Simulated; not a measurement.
Reaction (ligand exchange at a B–C bond): `BCB(C)F` + `BNC` → `BN(C)B(C)F` + `BC`

Computed with an electronic-structure code on PBE0-D4/def2-TZVP structures; ΔE is electronic, products minus reactants. CCSD(T)/CBS adds triple-zeta CCSD(T) − MP2 to the extrapolated MP2 energy (def2 sets, frozen cores). This one scheme is used for every species. DFT in def2-TZVPP. Each species was taken in one conformer, which may not be the lowest.

```csv
level,ΔE (kcal/mol),difference from CCSD(T)/CBS
PBE-D4,-13.7,2.7
B2PLYP,-16.0,0.4
HF/def2-TZVPP,-18.1,-1.7
MP2/def2-TZVPP,-16.7,-0.3
SCS-MP2/def2-TZVPP,-16.9,-0.5
CCSD/def2-TZVPP,-16.6,-0.2
CCSD(T)/def2-TZVPP,-16.5,-0.1
MP2/def2-QZVPP,-16.7,-0.3
SCS-MP2/def2-QZVPP,-16.9,-0.5
MP2/CBS(def2),-16.7,-0.3
CCSD(T)/CBS,-16.4,0
```

Largest T1 diagnostic among the species: 0.012.

The D4 term adds −0.8 kcal/mol with B3LYP and −0.5 kcal/mol with PBE0; it sums over pairs of atoms, weighted by their polarisabilities, and B3LYP, whose exchange is more repulsive, gets the larger term. From PBE to PBE0 (25 % exact exchange), in def2-TZVPP and without D4, ΔE moves by −1.3 kcal/mol. In def2-TZVPP, CCSD(T) changes the Hartree–Fock value by +1.6 kcal/mol (the triples alone add +0.2 kcal/mol) and MP2 changes it by +1.4 kcal/mol.

B3LYP here is the variant with VWN-RPA as its local correlation; programs differ in this.

CCSD(T)/CBS has its own doubt, a few kJ/mol and more with outer-core shells, so smaller differences from it don't rank the levels.

Wall times of runs on species here (7 to 14 atoms): PBE0-D4/def2-TZVPP single point (4 runs), 0.85 to 3.7 s each; CCSD(T)/def2-TZVPP single point (4 runs), 7 s to 19 min each. They ran on 2 to 4 threads of Arm Neoverse V1 or Arm Neoverse V2 (where recorded). Some hosts were shared, so the times are rough. The program was a development build.
